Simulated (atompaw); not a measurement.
## PBE PAW (atompaw) dataset for Ge (Z = 32), non-relativistic all-electron reference.

| Quantity | Value |
| --- | --- |
| Element | Ge (Z = 32) |
| Generator | atompaw 4.2.0.5 |
| Type | PAW |
| Functional | PBE |
| Relativity | non-relativistic |
| Frozen core | [Ne] |
| Valence charge | 22 |
| Reference configuration | 3s2 3p6 3d10 4s1.75 4p2.25 |
| Partial waves | 3s (bound): rc 0.85 bohr; 4s (bound): rc 1.05 bohr; 3p (bound): rc 1.05 bohr; 4p (bound): rc 1.15 bohr; 3d (bound): rc 1.15 bohr; 3d channel at -1.25 Ry: rc 1.15 bohr |
| Local potential | troulliermartins scheme with l = 3 at 0 Ry, radius 1.05 bohr |
| Core correction | smooth core density matched at 1.00 bohr |
| Augmentation charge | sinc compensation charge, radius 1.00 bohr; PAW radius 1.15 bohr; waves and projectors: custom polynom2 7 10 vanderbiltortho |

All-electron outer shells of the reference configuration (PBE, non-relativistic, ld1.x):

```csv
shell,level (eV),outermost node (bohr),outermost maximum (bohr)
2p,-1190.76,–,0.14
3s,-163.39,0.26,0.55
3p,-114.81,0.23,0.55
3d,-30.58,–,0.50
4s,-11.63,0.78,1.77
4p,-4.10,0.83,2.22
```

What the tests gave:

| Property | Result |
| --- | --- |
| Lowest eigenvalue of the overlap operator | 0.49 (s channel) |
| Overlap eigenvalues printed by atompaw (projector basis) | 1.18, 1.21, 2.81, 165, 1.24e+05, 1.3e+05 |
| Share of each valence orbital outside the PAW sphere | 3s 3 %, 4s 93 %, 3p 5 %, 4p 97 %, 3d 13 % |

A Bessel basis up to 400 Ry misses an occupied level by 0.03 Ry, so cutoffs and ghosts were not judged.

Generation and tests took about 1.2 s on one core of a shared server CPU.
